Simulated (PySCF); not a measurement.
**SMILES O(/C(C)=C\Cl)/C=C/C#N, C$_{6}$H$_{6}$ClNO**

Molfile (atoms numbered from 1):
```
C6H6ClNO
     RDKit          3D

 15 14  0  0  0  0  0  0  0  0999 V2000
   -2.3761   -0.7081   -0.1407 C   0  0  0  0  0  0  0  0  0  0  0  0
   -1.1755    0.1841   -0.0607 C   0  0  0  0  0  0  0  0  0  0  0  0
   -1.2016    1.4575   -0.4485 C   0  0  0  0  0  0  0  0  0  0  0  0
    0.1105    2.5769   -0.2982 Cl  0  0  0  0  0  0  0  0  0  0  0  0
   -0.1011   -0.4509    0.5043 O   0  0  0  0  0  0  0  0  0  0  0  0
    1.1432   -0.2089    0.0457 C   0  0  0  0  0  0  0  0  0  0  0  0
    2.2213   -0.5473    0.7624 C   0  0  0  0  0  0  0  0  0  0  0  0
    3.5198   -0.3736    0.2639 C   0  0  0  0  0  0  0  0  0  0  0  0
    4.5900   -0.2348   -0.1266 N   0  0  0  0  0  0  0  0  0  0  0  0
   -2.5636   -1.1456    0.8378 H   0  0  0  0  0  0  0  0  0  0  0  0
   -2.1848   -1.5226   -0.8381 H   0  0  0  0  0  0  0  0  0  0  0  0
   -3.2506   -0.1556   -0.4648 H   0  0  0  0  0  0  0  0  0  0  0  0
   -2.0946    1.8922   -0.8628 H   0  0  0  0  0  0  0  0  0  0  0  0
    1.2314    0.2128   -0.9486 H   0  0  0  0  0  0  0  0  0  0  0  0
    2.1276   -0.9681    1.7529 H   0  0  0  0  0  0  0  0  0  0  0  0
  1  2  1  0
  2  3  2  0
  3  4  1  0
  2  5  1  0
  5  6  1  0
  6  7  2  0
  7  8  1  0
  8  9  3  0
  1 10  1  0
  1 11  1  0
  1 12  1  0
  3 13  1  0
  6 14  1  0
  7 15  1  0
M  END
```

Computed with GIAO KT3/pcSseg-1 magnetisability, rotational g tensor and spin-rotation constants, non-relativistic, gas phase in PySCF 2.14.0. Geometry: GFN2-xTB.

Q: Give the nuclear spin-rotation constants along the inertial axes (H = +C I·J) beside the isotropic shieldings.

A: Rotational constants 2.0739, 0.7903, 0.5910 GHz. A star marks the isotopologue with that one atom substituted, in its own axes.
| atom | isotope | Caa (kHz) | Cbb (kHz) | Ccc (kHz) | mean (kHz) | σ (ppm) |
| --- | --- | --- | --- | --- | --- | --- |
| Cl4 | 35Cl | 0.551 | 0.167 | 0.117 | 0.278 | 768.5 |
| N9 | 14N | 0.199 | 0.150 | 0.112 | 0.153 | -31.8 |
| H10 | 1H | -0.226 | -0.045 | -0.014 | -0.095 | 29.6 |
| H11 | 1H | -0.203 | -0.049 | -0.018 | -0.090 | 29.7 |
| H12 | 1H | 0.038 | -0.077 | -0.070 | -0.036 | 30.0 |
| H13 | 1H | 0.110 | -0.073 | -0.057 | -0.007 | 26.3 |
| H14 | 1H | -0.174 | -0.040 | 0.021 | -0.064 | 24.3 |
| H15 | 1H | -0.216 | -0.047 | 0.010 | -0.084 | 27.0 |
| C1 | 13C* | 0.301 | 0.114 | 0.095 | 0.170 | 162.7 |
| C2 | 13C* | 0.950 | 0.265 | 0.142 | 0.452 | 35.0 |
| C3 | 13C* | 0.737 | 0.205 | 0.118 | 0.353 | 83.3 |
| O5 | 17O* | -0.578 | -0.174 | -0.097 | -0.283 | 127.6 |
| C6 | 13C* | 0.806 | 0.249 | 0.218 | 0.424 | 26.9 |
| C7 | 13C* | 0.556 | 0.154 | 0.140 | 0.284 | 108.7 |
| C8 | 13C* | 0.261 | 0.278 | 0.220 | 0.253 | 75.3 |

For the geometry as given, no vibrational averaging.

The PySCF run behind this (15 atoms in its input) took 44 s (wall time) on one thread of Arm Neoverse V1, with a peak memory of 0.73 GiB. The host was shared with other jobs, which can slow a run.
